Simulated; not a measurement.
`CCB[SeH]` + `CC(C)S` → `CCC(C)(C)S` + `B[SeH]`  (formal exchange of groups at a C–B bond)

Calculated with an electronic-structure code (gas phase, PBE0-D4/def2-TZVP geometries, no zero-point term in ΔE). CCSD(T)/CBS adds triple-zeta CCSD(T) − MP2 to the extrapolated MP2 energy (def2 sets, frozen cores). Functionals use def2-TZVPP. B3LYP here is the variant with VWN-RPA as its local correlation; programs differ in this. For Se outer-core shells are correlated without core-valence functions, which leaves a few kJ/mol of doubt a bond. Scalar relativity is left out up to krypton. One conformer a species, not always the lowest.

Q: Is it downhill or uphill in electronic energy at CCSD(T)/CBS, and by how much? (Estimate.)

A: The calculation gave: Uphill: ΔE = +6.9 kcal/mol.

Q: What do these levels give: PBE-D4, r2SCAN-D4, ωB97X-V, B2PLYP, PBE, r2SCAN, PBE0, B3LYP, HF/def2-TZVPP, HF/def2-QZVPP, HF/CBS(def2), MP2/CBS(def2)? (Estimate.)

A: The calculation gave: PBE-D4 8.9, r2SCAN-D4 8.6, ωB97X-V 7.6, B2PLYP 9.2, PBE 10.7, r2SCAN 9.1, PBE0 10.3, B3LYP 11.3, HF/def2-TZVPP 11.0, HF/def2-QZVPP 11.1, HF/CBS(def2) 11.1, MP2/CBS(def2) 6.2 kcal/mol.

Largest T1 diagnostic among the species: 0.013.

In def2-TZVPP, CCSD(T) changes the Hartree–Fock value by −4.4 kcal/mol (the triples alone add −0.8 kcal/mol) and MP2 changes it by −5.1 kcal/mol. The D4 term adds −2.7 kcal/mol with B3LYP and −1.5 kcal/mol with PBE0; it sums over pairs of atoms, weighted by their polarisabilities, and B3LYP, whose exchange is more repulsive, gets the larger term.

Wall-clock times of runs on species here (5 to 18 atoms): PBE-D4/def2-TZVPP single point (4 runs), 1.3 to 4.1 s each on 2 to 4 threads, plus one NVIDIA H100 GPU for one of the runs; CCSD(T)/def2-QZVPP single point, 3.2 min on 2 threads. They ran on AMD EPYC 7R13 or Arm Neoverse V1 (where recorded). Some hosts and some GPUs were shared, and the program was a development build.
